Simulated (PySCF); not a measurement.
C4H10O (SMILES CCCCO), singlet, geometry from GFN2-xTB. Base run: HF/def2-SV(P) (PySCF).

Geometry (Å):
```xyz
15

C     -2.5095    -0.1127     0.1338
C     -1.1824    -0.0557    -0.6126
C      0.0001     0.0013     0.3492
C      1.3349     0.0588    -0.3853
O      2.3707     0.1091     0.5732
H     -2.5515    -0.9946     0.7688
H     -3.3409    -0.1529    -0.5661
H     -2.6309     0.7666     0.7622
H     -1.1663     0.8252    -1.2588
H     -1.0868    -0.9363    -1.2521
H     -0.0789     0.8818     0.9888
H      0.0005    -0.8778     0.9954
H      1.3659     0.9492    -1.0310
H      1.4461    -0.8301    -1.0243
H      3.2192     0.1457     0.1207
```
Charge 0, spin multiplicity 1.
All else is at PySCF's defaults.
Base energy -231.94493 Eh.

Each row names what was changed in the base input (with any setting that the change needs).

```csv
change,ΔE vs base (µEh),SCF cycles
base,0.0,9
DIIS = EDIIS,0.0,30
damp = 0.5; diis_start_cycle = 5,0.0,11
conv_tol_grad = 1e-3,0.0,9
level_shift = 0.1 (with mf.max_cycle = 100),0.0,10
level_shift = 0.5 (with mf.max_cycle = 100),0.0,13
DIIS = ADIIS,0.0,15
conv_tol = 1e-7,0.0,8
diis = off; damp = 0.6 (with mf.diis_start_cycle = 200; with mf.max_cycle = 150),0.0,29
level_shift = 0.3 (with mf.max_cycle = 100),0.0,11
init_guess = mod_huckel,0.0,10
conv_tol_grad = 1e-7,0.0,13
conv_tol = 1e-12,0.0,12
```
